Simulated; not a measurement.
Input (RI-MP2/aug-cc-pV(Q+d)Z):
A basis named .json is the Basis Set Exchange file of that set.

Input:
```yaml
crystal:
  periodic: [false, false, false]
  atoms:
    - {symbol: N, position_ang: [-0.00000000, -0.00000000, -1.04500128]}
    - {symbol: Si, position_ang: [0.00000000, 0.00000000, 0.52250064]}
basis:
  gaussian:
    orbitals: aug-cc-pV_Q+d_Z.json
    fitting: {mean_field: def2-universal-jkfit, correlation: aug-cc-pVQZ-RIFIT.json}
magnetization: {spin_polarized: true, initial_magnetization: 1}
correlation: {method: mp2, electrons: outside_noble_gas}
```

End of the output:

```
mean field: 0.30 GiB planned
mean field evaluation 1: about -9334.9033 eV, gradient 3.4e1 eV
mean field evaluation 2: about -9328.8053 eV, gradient 4.9e1 eV
mean field evaluation 4: about -9341.5025 eV, gradient 2.5e0 eV
mean field evaluation 8: about -9341.9135 eV, gradient 7.1e-1 eV
mean field evaluation 16: about -9342.0817 eV, gradient 1.4e-2 eV
mean field evaluation 32: about -9339.3847 eV, gradient 1.1e1 eV
mean field evaluation 64: about -9342.0205 eV, gradient 8.6e-1 eV
mean field evaluation 96: about -9340.3487 eV, gradient 7.1e0 eV
mean field evaluation 128: about -9342.0403 eV, gradient 6.8e-1 eV
mean field -9342.08592973 eV, -343.3153256243 hartree, gradient 2.3e-6 eV, S^2 0.986018; 16 other end points of the search recorded, 0 dependent functions left out
6 core orbitals not correlated
reference -9342.08592973 eV, -343.3153256243 hartree; 5, 4 occupied and 158, 159 virtual orbitals, 362 factors
second order -7.05083042 eV of doubles, -0.00000000 eV of singles
Total energy: -9349.13676015 eV, -343.5744388629 hartree
```

The determinant is spin-contaminated: <S^2> is 0.99 against 0.75 for a pure state.
